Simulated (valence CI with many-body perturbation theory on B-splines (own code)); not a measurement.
The numbers below are computed, except where a source is named.
Sensitivity of CI+MBPT for Og14+

Method: relativistic CI+MBPT: four valence electrons over a frozen Dirac-Fock core [Rn] 5f14, radial functions for each j: 6 s, 6 p, 5 d, 5 f, 1 g, with the one-electron correlation potential Σ1 (screened to all orders), the two-electron term Σ2, the three-electron term Σ3, Breit, model QED; selected single and double excitations, second order for the rest, scaled by the run's own slope (own B-spline code, finite nucleus).

No measured levels were compared; by estimate terms of the open shell hold to 2 to 4 % of their energy, and close levels can change places. Only levels of the ground parity were solved; by the run's estimate the other parity begins above the list, which can be wrong where configurations are misplaced. The start configuration was taken from a lighter ion of the sequence.

The reference run has the lowest level (6d3/2^4) J=0 and an ionisation energy of 254.146 eV. Its largest variational space holds 9999 state functions.

Levels are named by their leading jj configuration (3d3/2^4 stands for four electrons in 3d with j = 3/2), which in mixed levels can hold well under half, so a name can repeat and another be missing. Letters in brackets count levels of one name in rising energy.

Changed runs:
A. correlating orbitals by l 3 3 3 3 1 → 4 4 0 0 0; highest l with Σ1, explicit Σ2 and valence Breit (higher l get mean screening factors) 3 → 1
B. hole-hole ladder in Σ2 on → off
C. highest l in the core sums 6 → 4
D. start configuration 6d4 → 7d4 (bad on purpose)

Excitation energies of the reference run in cm⁻¹, and shifts in cm⁻¹:

```csv
Level,Reference,A,B,C
(6d3/2^3 6d5/2) J=1,61671,-4256,-481,+1851
(6d3/2^3 6d5/2) J=4,78217,-3561,-543,+2077
(6d3/2^3 6d5/2) J=2,79074,-4209,-250,+2173
(6d3/2^3 6d5/2) J=3,83644,-4007,-329,+2266
(6d3/2^2 6d5/2^2) J=0 [a],135318,-8922,-62,+3680
(6d3/2^2 6d5/2^2) J=2 [a],135552,-8039,-492,+3675
(6d3/2^2 6d5/2^2) J=4 [a],139617,-7988,-852,+3839
(6d3/2^2 6d5/2^2) J=3 [a],140664,-8125,-673,+3916
(6d3/2^2 6d5/2^2) J=5,147163,-7328,-1025,+3975
(6d3/2^2 6d5/2^2) J=1,150042,-8567,-17,+3927
(6d3/2^2 6d5/2^2) J=6,152107,-6945,-1186,+4035
(6d3/2^2 6d5/2^2) J=3 [b],155428,-7879,-137,+4064
Ionisation energy (eV),254.146,-2.472,-0.131,+0.427
```

Run D: It gave no result: the start configuration must fill the lowest shells above the core. The program said: "7d is not the lowest shell of its kind above the core".

Cost: 4 of the runs behind this needed 47 to 80 s of wall time each, on one thread of Arm Neoverse V1. The hosts were shared with other jobs, which can slow a run.
